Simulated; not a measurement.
A set of 12 reactions (ligand exchange), with CCSD(T)/CBS values in kJ/mol:

```json
{"reaction": "`C[B](C)[GeH3]` + H–F → `C[B](F)[GeH3]` + CH₄", "ΔE": "-138.4"}
{"reaction": "`[SiH3][NH][AlH][SeH]` + H₂Te → `[SiH3][NH][AlH][TeH]` + H₂Se", "ΔE": "3.9"}
{"reaction": "`[CH3][Sc]([Cl])[O][SiH3]` + H–F → `[F][Sc]([Cl])[O][SiH3]` + CH₄", "ΔE": "-240.8"}
{"reaction": "`F[CH]([SiH3])[SnH3]` + `[SiH3]S` → `[SiH3][S][SnH3]` + `FC[SiH3]`", "ΔE": "-95.2"}
{"reaction": "`[AsH2][SiH]1CO1` + `SS` → `SS[SiH]1CO1` + `[AsH3]`", "ΔE": "-35.7"}
{"reaction": "`B[SiH]([SiH3])O[SiH3]` + HCl → `B[SiH]([SiH3])Cl` + `O[SiH3]`", "ΔE": "3.0"}
{"reaction": "`C[CH](C)[AlH][OH]` + HI → `[OH][AlH][I]` + `CCC`", "ΔE": "-184.7"}
{"reaction": "`NB(Br)Br` + HCl → `ClB(Br)Br` + NH₃", "ΔE": "51.8"}
{"reaction": "`C[SiH](N)[AlH2]` + `N[SiH2][SiH3]` → `[AlH2][NH][SiH2][SiH3]` + `C[SiH2]N`", "ΔE": "-123.4"}
{"reaction": "`CO[SiH](Cl)C#N` + H–F → `N#C[SiH](F)Cl` + CH₃OH", "ΔE": "-19.9"}
{"reaction": "`[SiH3]CB[AsH2]` + `CN[SiH3]` → `CN([SiH3])[AsH2]` + `BC[SiH3]`", "ΔE": "57.2"}
{"reaction": "`[NH2][Mo](=[O])(=[S])[Cl]` + H–F → `[NH2][Mo](=[O])([F])=[S]` + HCl", "ΔE": "22.3"}
```

Computed with an electronic-structure code on PBE0-D4/def2-TZVP structures; ΔE is electronic, products minus reactants. CCSD(T)/CBS adds triple-zeta CCSD(T) − MP2 to the extrapolated MP2 energy (def2 sets, frozen cores). This one scheme is used for every species. DFT in def2-TZVPP. B3LYP here is the variant with VWN-RPA as its local correlation; programs differ in this. Elements past krypton have def2 core potentials. For As, Br, Ge, I, Mo, Sc, Se, Sn, Te outer-core shells are correlated without core-valence functions, which leaves a few kJ/mol of doubt a bond. Scalar relativity is left out up to krypton. One conformer a species, not always the lowest.

(1) Give the mean, mean absolute and largest difference (level minus CCSD(T)/CBS, kJ/mol) for: PBE-D4, r2SCAN-D4, PBE0-D4, ωB97X-V, ωB97M-V, B2PLYP, B3LYP, HF/def2-TZVPP, MP2/def2-TZVPP, SCS-MP2/def2-TZVPP, HF/def2-QZVPP, MP2/def2-QZVPP, SCS-MP2/def2-QZVPP, CCSD/CBS(def2). (An estimate is asked.)

The largest T1 diagnostic in the set is 0.025, for `[NH2][Mo](=[O])([F])=[S]` (customary mark 0.02).

CCSD(T)/CBS is a level of theory with its own doubt, and the functionals carry their triple-zeta basis error, so these figures describe this set and don't rank the functionals.

Results:

(1) Computed: 
```csv
level,mean,mean absolute,largest
PBE-D4,-0.4,7.4,19.1
r2SCAN-D4,-4.1,5.8,-19.4
PBE0-D4,0.1,4.4,15.4
ωB97X-V,-3.5,6.3,-22.0
ωB97M-V,-3.1,5.6,-16.9
B2PLYP,-4.4,5.3,-20.5
B3LYP,-5.0,7.8,-21.9
HF/def2-TZVPP,-8.6,12.3,-25.6
MP2/def2-TZVPP,-1.0,4.5,18.4
SCS-MP2/def2-TZVPP,-2.6,4.5,-12.5
HF/def2-QZVPP,-8.9,12.9,-25.5
MP2/def2-QZVPP,-0.9,5.2,21.2
SCS-MP2/def2-QZVPP,-2.6,4.3,9.5
CCSD/CBS(def2),-0.4,1.5,-3.7
```

Wall-clock times of runs on species here (2 to 14 atoms): PBE-D4/def2-TZVPP single point (42 runs), 0.2 to 6 s each on 2 to 4 threads, plus one NVIDIA H100 GPU for one of the runs; B97M-V/def2-TZVPP single point (35 runs), 0.45 to 27 s each on 2 to 4 threads, plus one NVIDIA H100 GPU for one of the runs; MP2/def2-QZVPP single point (31 runs), 4.3 to 38 s each on 2 to 4 threads, plus one NVIDIA H100 GPU for 2 of the runs; PBE0-D4/def2-TZVP vibrational analysis (34 runs), 1.2 s to 6.5 min each on 2 to 4 threads, plus one NVIDIA H100 GPU for 2 of the runs. They ran on various AMD EPYC, Arm Neoverse and Intel Xeon processors (where recorded). Some hosts and some GPUs were shared with other jobs. The program was a development build.
